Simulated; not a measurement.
Charge is removed step by step from the 5s down level of Pt+, starting from [Kr] 4d10 4f14 5s(up 1, down 1) 5p6 5d9. All-electron calculation, scalar-relativistic Kohn-Sham, PBE, spin-polarised, spherical densities, finite nucleus; open shells are filled with parallel spins first (spin-orbit coupling, left out, can overturn this in heavy ions); Fermi nuclear charge, rms radius 5.427 fm. Program: a radial shooting solver on a logarithmic mesh with Libxc functionals. At the starting occupation the eigenvalue is -109.75 eV. Estimate the energy to remove one whole electron from this level, the eigenvalue at the end, and how far E(n) bends from a straight line.

Answer. Delta-SCF 116.90 eV; final eigenvalue -124.56 eV; the deviation from the straight line is -1.853 eV at 0.5 electron removed, the largest on the grid computed. Slater's transition state (half an electron removed) gives 116.90 eV. Integrating minus the eigenvalue over the occupation (Janak's theorem) gives 116.99 eV. In this scalar-relativistic scheme the density is built from large components alone, so the theorem holds only approximately. The mean slope of the eigenvalue, de/dn, is 14.8 eV per electron.

Run times: 5 timed runs behind this took 0.35 to 0.36 s of wall time each (median 0.36 s), on one thread (processor not recorded).
